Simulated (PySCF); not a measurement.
Screening by computed properties: pick the candidate that meets the target.

All species are isolated and taken at one optimised geometry, non-relativistic unless stated. Electronic properties by PySCF.

Dipoles, sizes and rotational constants follow the conformer. The torsions of the flexible species, by atom-mapped SMILES:
- `[CH2:1]=[CH:2][C@@:3]1([N:4]2[CH2:5][CH2:6]2)[CH2:7][CH2:8][SiH2:9]1`: C1–C2–C3–N4 -161°, C2–C3–N4–C5 94°
- `[CH:1]#[C:2][C@:3]([CH3:4])([NH:5][SiH3:6])[CH:7]1[CH2:8][CH2:9]1`: C2–C3–N5–Si6 132°, C2–C3–C7–C8 89°
- `[CH3:1][O:2][C:3]([SiH3:4])([SiH3:5])[C:6]([F:7])([F:8])[F:9]`: C1–O2–C3–Si4 -176°, O2–C3–C6–F7 -45°
- `[CH3:1][O:2][c:3]1[cH:4][c:5]([CH3:6])[pH:7][c:8]1[CH3:9]`: C1–O2–C3–C4 1°
- `[CH2:1]=[CH:2][CH2:3][P@:4]1(=[S:5])[C:6]([CH3:7])=[C:8]1[CH:9]=[CH2:10]`: C1–C2–C3–P4 -101°, C2–C3–P4–S5 174°, C6–C8–C9–C10 171°
- `[CH2:1]=[CH:2][P:3]([C:4]#[C:5][CH3:6])[CH2:7][O:8][CH3:9]`: C1–C2–P3–C4 -29°, C2–P3–C7–O8 -71°, P3–C7–O8–C9 -176°

Task: Wanted: HOMO–LUMO gap between 4.8 eV and 6 eV (PBE0/pcSseg-1) and HOMO energy above -6.3 eV (PBE0/pcSseg-1), at GFN2-xTB geometries. Which candidate meets both?
A. `C#CC#C/C=C\C#C`
B. `C=C[C@@]1(N2CC2)CC[SiH2]1`
C. `COC1=C(C)PC(C)=C1`
D. `C=CC[P@]1(=S)C(C)=C1C=C`
E. `C1C([C@@](C)(N[SiH3])C#C)C1`
F. `COC([SiH3])([SiH3])C(F)(F)F`

Result: C. Computed values:
```
                    species  HOMO–LUMO gap  HOMO energy
             C#CC#C/C=C\C#C        4.56 eV     -6.74 eV
    C=CC[P@]1(=S)C(C)=C1C=C        4.71 eV     -6.20 eV
          COC1=C(C)PC(C)=C1        4.89 eV     -5.66 eV
  C=C[C@@]1(N2CC2)CC[SiH2]1        6.52 eV     -6.40 eV
C1C([C@@](C)(N[SiH3])C#C)C1        7.59 eV     -6.92 eV
COC([SiH3])([SiH3])C(F)(F)F        8.06 eV     -7.85 eV
```

Task: Wanted: dipole moment below 1 D (PBE0/pcSseg-1) and smallest rotational constant above 0.63 GHz (GFN2-xTB), at GFN2-xTB geometries. Which candidate meets both?
A. `C#CC#C/C=C\C#C`
B. `C=CC[P@]1(=S)C(C)=C1C=C`
C. `C1C[SiH2][C@@]1(N1CC1)C=C`
D. `C=CP(C#CC)COC`

Result: A. Computed values:
| species | dipole moment | smallest rotational constant |
| --- | --- | --- |
| C#CC#C/C=C\C#C | 0.34 D | 0.834 GHz |
| C1C[SiH2][C@@]1(N1CC1)C=C | 1.29 D | 1.006 GHz |
| C=CP(C#CC)COC | 2.68 D | 0.593 GHz |
| C=CC[P@]1(=S)C(C)=C1C=C | 4.98 D | 0.660 GHz |

Run times: 7 timed runs behind this (PBE0/pcSseg-1 NMR shielding; inputs of 12 to 22 atoms) took 13 s to 2.4 min of wall time each (median 69 s), on one thread of various AMD EPYC and Arm Neoverse processors (where recorded). Some hosts were shared with other jobs, which can slow a run.
